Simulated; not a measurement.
Geometry optimisation, DFT PBE, scalar-relativistic, plane waves, PAW.

Input:

```yaml
crystal:
  lattice:
    - [6.04, 0.0, 0.0]
    - [0.0, 6.04, 0.0]
    - [0.0, 0.0, 17.53]
  atoms:
    - { symbol: V, position: [0.25, 0.25, 0.0570451] }
    - { symbol: V, position: [0.75, 0.25, 0.0570451] }
    - { symbol: V, position: [0.25, 0.75, 0.0570451] }
    - { symbol: V, position: [0.75, 0.75, 0.0570451] }
    - { symbol: V, position: [0.0, 0.0, 0.1431831] }
    - { symbol: V, position: [0.5, 0.0, 0.1431831] }
    - { symbol: V, position: [0.0, 0.5, 0.1431831] }
    - { symbol: V, position: [0.5, 0.5, 0.1431831] }
    - { symbol: V, position: [0.25, 0.25, 0.2293212] }
    - { symbol: V, position: [0.75, 0.25, 0.2293212] }
    - { symbol: V, position: [0.25, 0.75, 0.2293212] }
    - { symbol: V, position: [0.75, 0.75, 0.2293212] }
    - { symbol: V, position: [0.0, 0.0, 0.3154592] }
    - { symbol: V, position: [0.5, 0.0, 0.3154592] }
    - { symbol: V, position: [0.0, 0.5, 0.3154592] }
    - { symbol: V, position: [0.5, 0.5, 0.3154592] }
    - { symbol: H, position: [0.0046575, 0.5071111, 0.4671991] }
    - { symbol: H, position: [0.0110012, 0.3781279, 0.4671991] }
basis:
  ecutwfc: 420.0
kpoints:
  mp_grid: { grid: [3, 3, 1] }
hamiltonian:
  xc: pbe
scf:
  occupations: { method: gaussian, width: 0.05 }
  lower_state_search: "off"
relax:
  f_tol: 0.03
  max_steps: 60
  adjacent_minimum: "off"
  constraints: [{ sites: [0, 1, 2, 3] }]
```

Command:

```bash
$ dft run input.yaml --threads 4 --pin off --max-ram 10240MiB --backend cpu --events-out ev --progress --plain --runs-dir out
```

Problem. Where does it end, and by what steps?

Solution. The forces met the threshold. Limits of this set-up: coarse k mesh, thin slab, slab without dipole correction, magnetic elements without spin, no dispersion correction for a molecule that may bind weakly, a typed lattice constant that wasn't relaxed here. After 31 steps the energy has fallen by 2.029 eV; H17 moved furthest, 2.32 Å. Parted: H17–H18 (0.78 → 2.34 Å). Joined: V13–H18 (3.51 → 1.81 Å), V15–H17 (2.66 → 1.80 Å), V15–H18 (2.76 → 1.80 Å), V16–H17 (4.00 → 1.81 Å).

```csv
step,energy less start (eV),largest force component (eV/Å),accepted
0,0.0000,0.895,yes
2,-0.7115,0.207,yes
4,-0.7659,0.104,yes
6,-0.8721,0.299,yes
8,-0.9273,0.186,yes
10,-0.9498,0.208,yes
12,-0.9887,0.224,yes
14,-1.0052,0.120,yes
16,-1.0137,0.084,yes
18,-1.0280,0.180,yes
20,-1.0792,0.255,yes
22,-1.2944,0.487,yes
24,-1.7964,0.583,yes
26,-2.0169,0.089,yes
28,-2.0272,0.069,yes
30,-2.0294,0.034,yes
31,-2.0295,0.011,yes
```

```xyz
18
Lattice="6.0400 0.0000 0.0000 0.0000 6.0400 0.0000 0.0000 0.0000 17.5300" Properties=species:S:1:pos:R:3
V 1.510 1.510 1.000
V 4.530 1.510 1.000
V 1.510 4.530 1.000
V 4.530 4.530 1.000
V -0.007 -0.001 2.297
V 3.008 -0.012 2.289
V 0.004 3.023 2.316
V 3.020 3.013 2.297
V 1.519 1.491 3.792
V 4.536 1.515 3.818
V 1.499 4.518 3.794
V 4.512 4.538 3.791
V 0.065 0.174 5.229
V 2.927 -0.095 5.069
V -0.152 2.863 5.363
V 3.194 3.086 5.229
H -1.541 3.130 6.484
H 0.108 1.476 6.487
```

Whether the end is a true minimum wasn't checked by a vibrational analysis.

The run took 2.7 min on 4 threads of Intel(R) Xeon(R) 6975P-C (Granite Rapids) (shared host), peak memory 1.9 GiB.
